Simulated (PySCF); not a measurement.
Computed with PBE-D3(BJ)/def2-TZVP // PBE-D3(BJ)/def2-SVP in PySCF 2.14.0. Isolated molecules, 0 K electronic values unless said otherwise. One relaxed conformer stands for a flexible species; it need not be the lowest. Excitations are Tamm–Dancoff values on a coarser integration grid. The basis has no diffuse functions, so Rydberg states are missing or too high.

Reference species (SMILES): `[SiH3]c1c(S)ccc2cccnc12` (C–C–S–H torsion 0°) (neutral, multiplicity 1).

The S1 oscillator strength comes out as 0.071 and the brightest of the four lowest singlets (TDA) comes out as 3.24 eV.

Changed species: `[SiH3]c1cc(S)c2cccnc2c1` (C–C–S–H torsion 0°).

### Question
What does the change do to the S1 oscillator strength and brightest of the four lowest singlets (TDA)?

### Answer
the S1 oscillator strength decreases by 0.015, to 0.056; the brightest of the four lowest singlets (TDA) drops by 0.02 eV, to 3.22 eV.
